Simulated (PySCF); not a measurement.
PySCF input for Al(H)2(F)(OMe2) (C2H8AlFO), SMILES COC.[F][AlH2] (of its parts, which are bonded in the computed structure), neutral, multiplicity 1, ωB97X-D3(BJ)/def2-SVP. Geometry optimised at ωB97X-D3(BJ)/def2-SVP. The structure was generated by enumeration; whether it is a known compound was not checked.

```python
import numpy as np
from pyscf import gto, scf, dft, df
from pyscf.hessian import thermo

mol = gto.M(
    atom='''
    Al    0.26931666   -1.24729497   -0.11685059
    H     1.63582789   -1.58435288    0.62651839
    H     0.12175303   -1.44653857   -1.69377775
    F    -1.16753250   -1.48097734    0.75655700
    C     1.35836737    1.46305609   -0.48900144
    O     0.26024117    0.72167875    0.03399104
    C    -0.99788213    1.40306689    0.02947363
    H     1.47790960    2.39577618    0.08396265
    H     2.25443796    0.83936205   -0.36893607
    H     1.19556418    1.68973811   -1.55561499
    H    -1.28774855    1.65193145   -1.00486020
    H    -0.91565071    2.31938593    0.63435156
    H    -1.72025828    0.70816065    0.47363985
    ''',
    basis='def2-SVP',
    charge=0,
    spin=0,
    max_memory=1600,
    verbose=3,
)
mf = dft.RKS(mol, xc='wb97x-d3bj').density_fit(auxbasis='def2-universal-jkfit')
mf.grids.level = 3
mf.conv_tol = 1e-11
mf.max_cycle = 100
mf.kernel()

# [left out here: the lines that compute and print the analytic Hessian (its translational invariance restored by hand, since the grid's response is missing), thermochemistry and intensities]
```

Program output:

```
[...]
      11   H                -0.02 -0.01  0.00    0.01  0.05 -0.02   -0.26  0.04  0.09
      12   H                -0.01  0.01 -0.00   -0.25  0.16 -0.00    0.29 -0.22  0.02
Mode                                15                  16                  17
Irrep
Freq [cm^-1]                     1167.0502           1207.5560           1219.1103
Reduced mass [au]                   1.2122              1.3489              2.9515
Force const [Dyne/A]                0.9728              1.1589              2.5845
Char temp [K]                    1679.1255           1737.4042           1754.0283
Normal mode                   x     y     z       x     y     z       x     y     z
       0  Al                -0.00  0.00 -0.00   -0.00 -0.00 -0.00   -0.00 -0.00  0.00
       1   H                -0.00 -0.00  0.00    0.00  0.00 -0.00    0.01  0.02 -0.01
       2   H                 0.00  0.00 -0.00    0.00 -0.01  0.00    0.02  0.01 -0.00
       3   F                -0.00  0.00 -0.00   -0.00 -0.00 -0.00    0.00 -0.00  0.00
       4   C                 0.03  0.03  0.08   -0.03 -0.02 -0.07   -0.11 -0.00  0.04
       5   O                -0.01 -0.00  0.00    0.03  0.02  0.07    0.15  0.00 -0.04
       6   C                -0.01 -0.03 -0.08   -0.02 -0.02 -0.08   -0.11  0.01  0.02
       7   H                 0.24  0.22 -0.26   -0.17 -0.20  0.24    0.22  0.00 -0.03
       8   H                 0.01 -0.05 -0.20   -0.04  0.02  0.20   -0.22 -0.16  0.08
       9   H                -0.33 -0.30  0.07    0.30  0.26 -0.07    0.11 -0.12 -0.02
      10   H                -0.33  0.25  0.08   -0.33  0.26  0.07    0.15  0.07 -0.03
      11   H                 0.34 -0.19  0.12    0.33 -0.20  0.13    0.16  0.04 -0.08
      12   H                 0.06  0.05  0.17    0.08  0.04  0.17   -0.23  0.12  0.00
Mode                                18                  19                  20
Irrep
Freq [cm^-1]                     1292.9145           1452.1045           1470.7111
Reduced mass [au]                   1.6643              1.1143              1.0621
Force const [Dyne/A]                1.6392              1.3843              1.3535
Char temp [K]                    1860.2162           2089.2551           2116.0258
Normal mode                   x     y     z       x     y     z       x     y     z
       0  Al                -0.00  0.00  0.00   -0.00 -0.00  0.00    0.00  0.00 -0.00
       1   H                 0.00  0.01  0.00   -0.00  0.01 -0.01   -0.00 -0.00  0.00
       2   H                -0.00  0.01 -0.00    0.01  0.00  0.00    0.00 -0.01 -0.00
       3   F                 0.00  0.00 -0.00    0.00 -0.00 -0.00   -0.00 -0.00  0.00
       4   C                -0.03  0.09 -0.02   -0.04 -0.02  0.01   -0.03 -0.03  0.04
       5   O                 0.00 -0.11  0.02   -0.04 -0.00  0.01    0.00  0.01 -0.00
       6   C                 0.03  0.09 -0.03   -0.06  0.03  0.01    0.02  0.02 -0.03
       7   H                 0.30  0.02  0.02    0.26  0.05 -0.14   -0.05  0.14 -0.24
       8   H                -0.25 -0.20  0.10    0.19  0.27 -0.15    0.05  0.02 -0.28
       9   H                 0.20 -0.13 -0.10    0.30  0.10 -0.02    0.32  0.18  0.02
      10   H                -0.24 -0.14 -0.01    0.33 -0.04 -0.11    0.01 -0.41 -0.12
      11   H                -0.28 -0.01  0.16    0.39  0.01 -0.05   -0.07 -0.30  0.45
      12   H                 0.29 -0.17 -0.01    0.36 -0.40  0.03   -0.19  0.32  0.11
Mode                                21                  22                  23
Irrep
Freq [cm^-1]                     1474.1878           1478.7268           1492.4764
Reduced mass [au]                   1.0426              1.0876              1.0501
Force const [Dyne/A]                1.3349              1.4012              1.3781
Char temp [K]                    2121.0280           2127.5587           2147.3413
Normal mode                   x     y     z       x     y     z       x     y     z
       0  Al                 0.00 -0.00 -0.00   -0.00 -0.00  0.00   -0.00  0.00 -0.00
       1   H                -0.01  0.00  0.01    0.01 -0.00  0.01   -0.01  0.00 -0.00
       2   H                -0.01 -0.00 -0.00    0.00  0.01 -0.00    0.00 -0.00  0.00
       3   F                 0.00  0.00 -0.00    0.00  0.00 -0.00    0.00 -0.00  0.00
       4   C                 0.01  0.03  0.03    0.06  0.00 -0.00   -0.01 -0.01  0.02
       5   O                -0.00  0.00  0.01    0.01 -0.01  0.00    0.00  0.00  0.01
       6   C                -0.01 -0.02 -0.00   -0.04  0.03  0.00    0.03  0.01  0.04
       7   H                -0.43  0.03  0.11   -0.36  0.23 -0.28   -0.09  0.06 -0.07
       8   H                -0.11 -0.26 -0.55   -0.29 -0.46  0.16   -0.01 -0.04 -0.20
       9   H                 0.36 -0.27 -0.10   -0.21  0.36  0.11    0.19  0.02 -0.01
      10   H                 0.12  0.25  0.03    0.14 -0.10 -0.08   -0.47 -0.18  0.12
      11   H                -0.11  0.09 -0.14    0.21 -0.02  0.05    0.29  0.12 -0.17
      12   H                 0.12 -0.04  0.16    0.16 -0.18 -0.00   -0.21 -0.16 -0.62
Mode                                24                  25                  26
Irrep
Freq [cm^-1]                     1500.3785           1913.6033           1939.4922
Reduced mass [au]                   1.0969              1.0533              1.0298
Force const [Dyne/A]                1.4549              2.2726              2.2823
Char temp [K]                    2158.7106           2753.2490           2790.4975
Normal mode                   x     y     z       x     y     z       x     y     z
       0  Al                -0.00 -0.00  0.00    0.01  0.00  0.04    0.03 -0.01  0.00
       1   H                 0.00  0.01  0.01   -0.30  0.08 -0.15   -0.78  0.20 -0.43
       2   H                -0.00  0.00 -0.02   -0.08 -0.12 -0.90    0.04  0.04  0.35
       3   F                 0.00  0.00  0.00    0.00  0.00  0.00    0.00 -0.00  0.00
       4   C                 0.03  0.04 -0.02   -0.00 -0.00  0.00    0.00  0.00 -0.00
       5   O                -0.00  0.03 -0.01    0.00  0.00  0.00    0.00 -0.00 -0.00
       6   C                -0.04  0.04  0.00    0.00 -0.00  0.00   -0.00  0.00 -0.00
       7   H                -0.15 -0.22  0.42    0.00  0.00 -0.01   -0.00 -0.00  0.01
       8   H                -0.02 -0.04 -0.01   -0.00 -0.00  0.00   -0.00 -0.01  0.01
       9   H                -0.20 -0.44 -0.08    0.00  0.01  0.00   -0.01 -0.00 -0.00
      10   H                 0.12 -0.40 -0.14   -0.00  0.01  0.00    0.00 -0.00 -0.00
      11   H                 0.33 -0.17  0.26   -0.00  0.00 -0.00    0.00 -0.00  0.00
      12   H                 0.00 -0.07 -0.08    0.00  0.00  0.00   -0.00  0.00  0.00
Mode                                27                  28                  29
Irrep
Freq [cm^-1]                     3062.7813           3066.9800           3164.8563
Reduced mass [au]                   1.0318              1.0336              1.1091
Force const [Dyne/A]                5.7026              5.7285              6.5453
Char temp [K]                    4406.6603           4412.7014           4553.5236
Normal mode                   x     y     z       x     y     z       x     y     z
       0  Al                -0.00  0.00  0.00   -0.00  0.00  0.00   -0.00  0.00 -0.00
       1   H                 0.00  0.00 -0.00    0.00 -0.00 -0.00    0.00  0.00  0.00
       2   H                 0.00 -0.00 -0.00   -0.00 -0.00 -0.00    0.00 -0.00  0.00
       3   F                -0.00 -0.00  0.00   -0.00  0.00 -0.00    0.00  0.00  0.00
       4   C                -0.02 -0.02  0.02   -0.02 -0.02  0.02   -0.01 -0.02 -0.06
       5   O                -0.00 -0.00  0.00    0.00 -0.00  0.00    0.00  0.00  0.00
       6   C                -0.02  0.02 -0.01    0.02 -0.03  0.01   -0.01 -0.02 -0.06
       7   H                 0.05  0.37  0.24    0.04  0.31  0.19    0.05  0.40  0.25
       8   H                 0.27 -0.19  0.04    0.23 -0.15  0.03    0.05 -0.04  0.00
       9   H                -0.08  0.10 -0.50   -0.06  0.08 -0.42    0.07 -0.09  0.43
      10   H                 0.11 -0.09  0.42   -0.14  0.11 -0.50    0.11 -0.10  0.42
      11   H                -0.03 -0.31 -0.21    0.03  0.37  0.25    0.04  0.42  0.28
      12   H                 0.16  0.16 -0.10   -0.20 -0.18  0.12   -0.04 -0.04  0.02
Mode                                30                  31                  32
Irrep
Freq [cm^-1]                     3168.6680           3204.2115           3229.7604
Reduced mass [au]                   1.1106              1.1084              1.1075
Force const [Dyne/A]                6.5697              6.7050              6.8068
Char temp [K]                    4559.0078           4610.1469           4646.9061
Normal mode                   x     y     z       x     y     z       x     y     z
       0  Al                -0.00  0.00  0.00    0.00  0.00 -0.00   -0.00  0.00 -0.00
       1   H                 0.00 -0.00 -0.00   -0.00 -0.00  0.00   -0.00 -0.00  0.00
       2   H                 0.00  0.00 -0.00   -0.00 -0.00 -0.00    0.00 -0.00  0.00
       3   F                 0.00  0.00  0.00   -0.00  0.00  0.00   -0.00 -0.00  0.00
       4   C                 0.01  0.02  0.06    0.06 -0.07  0.01   -0.00  0.00 -0.00
       5   O                -0.00  0.00  0.00   -0.00  0.00  0.00    0.00  0.00 -0.00
       6   C                -0.01 -0.02 -0.06   -0.00 -0.00  0.00   -0.05 -0.07  0.03
       7   H                -0.04 -0.42 -0.26    0.04  0.28  0.19    0.00 -0.00 -0.00
       8   H                -0.05  0.04  0.00   -0.69  0.49 -0.10    0.01 -0.01  0.00
       9   H                -0.08  0.10 -0.45   -0.04  0.04 -0.23    0.00 -0.00  0.00
      10   H                 0.11 -0.10  0.41   -0.00  0.00 -0.00   -0.05  0.04 -0.20
      11   H                 0.05  0.40  0.26   -0.00  0.00  0.00    0.03  0.24  0.16
      12   H                -0.04 -0.04  0.01    0.01  0.01 -0.00    0.58  0.55 -0.36
temperature 298.1500 [K]
pressure 101325.00 [Pa]
Rotational constants [GHz] 6.08800 2.64498 1.98153
Symmetry number 1
Zero-point energy (ZPE) 0.09985 [Eh]   262145.579 [J/mol]
                           tot       elec      trans        rot        vib
Entropy [J/mol/K]       364.530      0.000    165.417    111.766     87.347
Cv [J/mol/K]            110.488      0.000     12.472     12.472     85.544
Cp [J/mol/K]            118.802      0.000     20.786     12.472     85.544
Internal energy [J/mol]                      3718.434   3718.434 275770.255
Internal energy [Eh]   -498.31040  -498.41826
Enthalpy [J/mol]                             6197.391   3718.434 275770.255
Enthalpy [Eh]          -498.30945
Gibbs free energy [J/mol]                  -43121.688 -29604.689 249727.747
Gibbs free energy [Eh] -498.35085
mode   freq/cm-1   IR/(km/mol)
   1       50.09         0.373
   2       84.27         1.234
   3      181.35         5.807
   4      192.71         0.186
   5      238.27         2.983
   6      247.09         3.851
   7      324.58        14.980
   8      482.78        37.108
   9      507.36         4.800
  10      581.41       158.274
  11      738.02       381.946
  12      771.86       157.522
  13      831.08       271.876
  14      962.84        51.693
  15     1128.03        56.976
  16     1167.05         1.200
  17     1207.56         7.161
  18     1219.11       116.597
  19     1292.91         7.182
  20     1452.10         2.072
  21     1470.71        12.263
  22     1474.19         8.199
  23     1478.73         8.716
  24     1492.48        19.560
  25     1500.38         8.082
  26     1913.60       312.609
  27     1939.49       145.973
  28     3062.78        16.019
  29     3066.98        32.973
  30     3164.86        30.900
  31     3168.67         0.066
  32     3204.21         1.828
  33     3229.76         1.785
max |gradient| / (hartree/bohr): 7.908371790532078e-05
APT charges: [ 1.5362 -0.4364 -0.4322 -0.7016  0.4349 -0.9342  0.4277 -0.0029  0.0463
 -0.0074 -0.0106 -0.0082  0.0886]
```

The run converged.

Cost: around 4 core-minutes (rough).
